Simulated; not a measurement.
**Nudged elastic band run: CH$_{7}$BFN**

Input:

```yaml
crystal:
  periodic: [false, false, false]
  atoms:
    - { symbol: B, position_ang: [-0.03516, 0.478914, 0.07599] }
    - { symbol: "N", position_ang: [0.059978, 0.383644, 1.471598] }
    - { symbol: H, position_ang: [-0.72171, 0.138189, 2.064372] }
    - { symbol: H, position_ang: [0.91792, 0.581506, 1.974214] }
    - { symbol: F, position_ang: [1.081826, 0.836595, -0.59263] }
    - { symbol: C, position_ang: [-1.344463, 0.172665, -0.741847] }
    - { symbol: H, position_ang: [-1.17572, -0.695576, -1.402554] }
    - { symbol: H, position_ang: [-2.222227, -0.045238, -0.114756] }
    - { symbol: H, position_ang: [-1.593138, 1.019715, -1.40323] }
    - { symbol: H, position_ang: [0.100488, -3.071922, 1.436254] }
    - { symbol: H, position_ang: [0.141605, -2.31229, 1.407291] }
basis:
  gaussian: { orbitals: def2-SVP }
hamiltonian:
  xc: b3lyp
  dispersion: d4
neb:
  order_check: false
  images: 8
  f_tol: 0.05
  max_iterations: 60
  climbing: false
  final_atoms:
    - { symbol: B, position_ang: [0.04102717, -0.56554742, -0.0244395] }
    - { symbol: "N", position_ang: [-0.00384189, -0.34531816, 1.64829434] }
    - { symbol: H, position_ang: [-0.79808092, -0.82725645, 2.07460052] }
    - { symbol: H, position_ang: [-0.07117883, 0.6519243, 1.87196102] }
    - { symbol: F, position_ang: [1.22829885, 0.09683015, -0.36583604] }
    - { symbol: C, position_ang: [-1.28961569, 0.11334938, -0.61154627] }
    - { symbol: H, position_ang: [-2.22236037, -0.35342496, -0.24492471] }
    - { symbol: H, position_ang: [-1.34755242, 1.19776687, -0.3949102] }
    - { symbol: H, position_ang: [-1.3036413, 0.01275406, -1.71027993] }
    - { symbol: H, position_ang: [0.11910761, -1.78964486, -0.13495825] }
    - { symbol: H, position_ang: [0.8572368, -0.7052309, 2.06674103] }
  initial_path:
    images:
      - { positions_ang: [[-0.03516, 0.478914, 0.07599], [0.059978, 0.383644, 1.471598], [-0.72171, 0.138189, 2.064372], [0.91792, 0.581506, 1.974214], [1.081826, 0.836595, -0.59263], [-1.344463, 0.172665, -0.741847], [-1.17572, -0.695576, -1.402554], [-2.222227, -0.045238, -0.114756], [-1.593138, 1.019715, -1.40323], [0.100488, -3.071922, 1.436254], [0.141605, -2.31229, 1.407291]] }
      - { positions_ang: [[-0.03136169, 0.38703241, 0.06479518], [0.04325855, 0.27297884, 1.57059513], [-0.75461135, -0.00287703, 2.14215762], [0.90078526, 0.48952742, 2.0855009], [1.0905566, 0.69727468, -0.59990022], [-1.35708951, 0.14364085, -0.74991735], [-1.33511221, -0.75069859, -1.23329656], [-2.18763192, 0.15224499, -0.17685976], [-1.50696408, 0.83979994, -1.50422268], [0.1657304, -2.6838644, 1.1981278], [0.18183894, -2.0588571, 1.37772193]] }
      - { positions_ang: [[-0.02756338, 0.29515082, 0.05360036], [0.02653911, 0.16231368, 1.66959227], [-0.7875127, -0.14394305, 2.21994324], [0.88365053, 0.39754883, 2.1967878], [1.0992872, 0.55795436, -0.60717043], [-1.36971602, 0.11461669, -0.7579877], [-1.49450442, -0.80582119, -1.06403913], [-2.15303683, 0.34972797, -0.23896352], [-1.42079016, 0.65988489, -1.60521536], [0.2309728, -2.2958068, 0.9600016], [0.22207287, -1.8054242, 1.34815286]] }
      - { positions_ang: [[-0.02376506, 0.20326923, 0.04240555], [0.00981966, 0.05164851, 1.7685894], [-0.82041405, -0.28500908, 2.29772886], [0.86651579, 0.30557025, 2.30807471], [1.10801781, 0.41863404, -0.61444065], [-1.38234253, 0.08559254, -0.76605806], [-1.65389663, -0.86094378, -0.89478169], [-2.11844175, 0.54721096, -0.30106727], [-1.33461624, 0.47996983, -1.70620803], [0.2962152, -1.9077492, 0.72187541], [0.26230681, -1.5519913, 1.31858379]] }
      - { positions_ang: [[-0.01996675, 0.11138764, 0.03121073], [-0.00689978, -0.05901665, 1.86758653], [-0.8533154, -0.4260751, 2.37551448], [0.84938105, 0.21359167, 2.41936161], [1.11674841, 0.27931372, -0.62171086], [-1.39496905, 0.05656839, -0.77412841], [-1.81328884, -0.91606638, -0.72552426], [-2.08384666, 0.74469394, -0.36317103], [-1.24844232, 0.30005477, -1.80720071], [0.3614576, -1.5196916, 0.48374921], [0.30254074, -1.2985584, 1.28901471]] }
      - { positions_ang: [[-0.01150151, -0.00466363, 0.0200519], [-0.01399088, -0.14001244, 1.88721946], [-0.86180105, -0.53334682, 2.37665098], [0.73948118, 0.22141592, 2.40800017], [1.13302317, 0.19711762, -0.59651153], [-1.3888749, 0.04997776, -0.75965055], [-1.92958222, -0.8780496, -0.59689878], [-1.9866606, 0.8828056, -0.39429928], [-1.21627602, 0.18817022, -1.84131737], [0.36352645, -1.37721636, 0.30917007], [0.38205539, -1.11999628, 1.36228694]] }
      - { positions_ang: [[0.00163066, -0.14488458, 0.00892905], [-0.01145363, -0.19133887, 1.82748818], [-0.84587102, -0.60682423, 2.30113837], [0.53681618, 0.32904302, 2.27399038], [1.15684209, 0.17204576, -0.53884266], [-1.3640601, 0.06582067, -0.72262448], [-2.00277676, -0.74689344, -0.50890526], [-1.82688355, 0.96154591, -0.39445201], [-1.23811734, 0.14431618, -1.80855801], [0.30242174, -1.48032349, 0.19813799], [0.50085074, -1.01630494, 1.53840046]] }
      - { positions_ang: [[0.01476283, -0.28510553, -0.0021938], [-0.00891638, -0.2426653, 1.7677569], [-0.82994099, -0.68030163, 2.22562575], [0.33415117, 0.43667011, 2.13998059], [1.18066101, 0.14697389, -0.48117378], [-1.3392453, 0.08166357, -0.68559841], [-2.07597129, -0.61573728, -0.42091174], [-1.66710651, 1.04028623, -0.39460474], [-1.25995866, 0.10046214, -1.77579865], [0.24131703, -1.58343061, 0.08710591], [0.61964609, -0.91261359, 1.71451399]] }
      - { positions_ang: [[0.027895, -0.42532647, -0.01331665], [-0.00637914, -0.29399173, 1.70802562], [-0.81401095, -0.75377904, 2.15011313], [0.13148617, 0.5442972, 2.0059708], [1.20447993, 0.12190202, -0.42350491], [-1.3144305, 0.09750647, -0.64857234], [-2.14916583, -0.48458112, -0.33291823], [-1.50732946, 1.11902655, -0.39475747], [-1.28179998, 0.0566081, -1.74303929], [0.18021232, -1.68653774, -0.02392617], [0.73844145, -0.80892225, 1.89062751]] }
      - { positions_ang: [[0.04102717, -0.56554742, -0.0244395], [-0.00384189, -0.34531816, 1.64829434], [-0.79808092, -0.82725645, 2.07460052], [-0.07117883, 0.6519243, 1.87196102], [1.22829885, 0.09683015, -0.36583604], [-1.28961569, 0.11334938, -0.61154627], [-2.22236037, -0.35342496, -0.24492471], [-1.34755242, 1.19776687, -0.3949102], [-1.3036413, 0.01275406, -1.71027993], [0.11910761, -1.78964486, -0.13495825], [0.8572368, -0.7052309, 2.06674103]] }
```

Command:

```bash
$ dft run input.yaml --threads 2 --pin off --max-ram 3072MiB --backend cpu --events-out ev --progress --plain --runs-dir out
```

Output, in part (warnings, iteration lines, the closing report on the highest movable image, with atoms numbered from 0):

```
NEB end point (image 0): max|allowed force component| = 2.016e-2 eV/Å (the criterion of neb.relax_end_points is 1.000e-2)
NEB end point (image 9): max|allowed force component| = 5.157e-3 eV/Å (the criterion of neb.relax_end_points is 1.000e-2)
NEB iter   1: max|band force component| = 1.085e1 eV/Å  barrier→ = 3.8529 eV  barrier← = 3.4845 eV  Δτ_max = 0.2000 Å  (252 SCF iters)
NEB iter   2: max|band force component| = 3.098e0 eV/Å  barrier→ = 2.6513 eV  barrier← = 2.2829 eV  Δτ_max = 0.2000 Å  (236 SCF iters)
NEB iter   3: max|band force component| = 4.492e0 eV/Å  barrier→ = 2.0088 eV  barrier← = 1.6404 eV  Δτ_max = 0.1009 Å  (234 SCF iters)
NEB iter   4: max|band force component| = 1.756e0 eV/Å  barrier→ = 1.7367 eV  barrier← = 1.3683 eV  Δτ_max = 0.2000 Å  (225 SCF iters)
NEB iter   5: max|band force component| = 1.656e0 eV/Å  barrier→ = 2.0385 eV  barrier← = 1.6701 eV  Δτ_max = 0.0997 Å  (223 SCF iters)
NEB iter   6: max|band force component| = 3.878e-1 eV/Å  barrier→ = 1.7945 eV  barrier← = 1.4261 eV  Δτ_max = 0.0999 Å  (231 SCF iters)
NEB iter   7: max|band force component| = 3.701e-1 eV/Å  barrier→ = 1.5986 eV  barrier← = 1.2301 eV  Δτ_max = 0.1117 Å  (220 SCF iters)
NEB iter   8: max|band force component| = 6.186e-1 eV/Å  barrier→ = 1.3244 eV  barrier← = 0.9560 eV  Δτ_max = 0.0562 Å  (221 SCF iters)
NEB iter   9: max|band force component| = 2.635e-1 eV/Å  barrier→ = 1.3171 eV  barrier← = 0.9487 eV  Δτ_max = 0.1130 Å  (216 SCF iters)
NEB iter  10: max|band force component| = 1.027e0 eV/Å  barrier→ = 1.6608 eV  barrier← = 1.2924 eV  Δτ_max = 0.0568 Å  (223 SCF iters)
NEB iter  11: max|band force component| = 4.233e-1 eV/Å  barrier→ = 1.5801 eV  barrier← = 1.2116 eV  Δτ_max = 0.1130 Å  (222 SCF iters)
NEB iter  12: max|band force component| = 3.379e-1 eV/Å  barrier→ = 1.2507 eV  barrier← = 0.8823 eV  Δτ_max = 0.0887 Å  (218 SCF iters)
NEB iter  13: max|band force component| = 4.709e-1 eV/Å  barrier→ = 1.2295 eV  barrier← = 0.8611 eV  Δτ_max = 0.0446 Å  (211 SCF iters)
NEB iter  14: max|band force component| = 1.452e-1 eV/Å  barrier→ = 1.2732 eV  barrier← = 0.9047 eV  Δτ_max = 0.0323 Å  (218 SCF iters)
NEB iter  15: max|band force component| = 7.682e-2 eV/Å  barrier→ = 1.2608 eV  barrier← = 0.8923 eV  Δτ_max = 0.0355 Å  (201 SCF iters)
NEB iter  16: max|band force component| = 6.055e-2 eV/Å  barrier→ = 1.2606 eV  barrier← = 0.8921 eV  Δτ_max = 0.0144 Å  (186 SCF iters)
NEB iter  17: max|band force component| = 3.702e-2 eV/Å  barrier→ = 1.2589 eV  barrier← = 0.8905 eV  Δτ_max = 0.0000 Å  (382 SCF iters)
Total energy: -6031.65691120 eV, -221.6593030828 hartree
Atom 0 at     0.053958    -0.309832     0.051950 Å, force     0.242946    -0.946827    -0.565590 eV/Å
Atom 1 at     0.000083    -0.182458     1.720960 Å, force     0.118825    -0.867458     0.129037 eV/Å
Atom 2 at    -0.884181    -0.004188     2.200654 Å, force     0.060826    -0.062083    -0.117914 eV/Å
Atom 3 at     0.782732     0.283923     2.184242 Å, force    -0.010886    -0.057096    -0.158724 eV/Å
Atom 4 at     1.170002     0.389418    -0.356150 Å, force    -0.001370     0.274323     0.006498 eV/Å
Atom 5 at    -1.351125    -0.012116    -0.650262 Å, force    -0.014025    -0.036776    -0.042251 eV/Å
Atom 6 at    -1.875390    -0.963093    -0.834975 Å, force    -0.156802     0.058022    -0.051774 eV/Å
Atom 7 at    -2.051464     0.650603    -0.108252 Å, force     0.124766     0.051436     0.046444 eV/Å
Atom 8 at    -1.162549     0.450028    -1.633696 Å, force    -0.043342    -0.003391    -0.031377 eV/Å
Atom 9 at     0.321867    -1.604837     0.100671 Å, force    -0.060957     0.676876    -0.729317 eV/Å
Atom 10 at     0.205467    -1.211246     1.499561 Å, force    -0.259980     0.912974     1.514970 eV/Å
Dipole moment:    -0.238078     0.022009     0.937427 e Å
```

It converged. No image climbed, so the highest image needn't sit at the top of the path. The orbitals stay closed-shell, which can raise the energy where a bond breaks towards radicals; this wasn't checked here.

Final band (atoms are numbered from 1 in the order of the input):

```tsv
image	path coordinate (Å)	energy (kcal/mol)	H10–H11 (Å)	B1–H10 (Å)	N2–H11 (Å)
0	0.00	0.0	0.76	3.80	2.70
1	0.79	0.2	0.76	3.54	2.72
2	1.57	0.9	0.76	3.21	2.70
3	2.36	3.7	0.76	2.61	2.38
4	3.14	26.5	0.82	1.87	1.78
5	3.93	29.0	1.46	1.32	1.07
6	4.72	10.9	2.26	1.23	1.02
7	5.50	9.9	2.40	1.23	1.02
8	6.29	9.2	2.45	1.23	1.02
9	7.07	8.5	2.56	1.23	1.02
```

Time of the run: 4.5 min on 2 threads of Intel(R) Xeon(R) Platinum 8488C (Sapphire Rapids), on a shared host, peak memory 0.21 GiB.
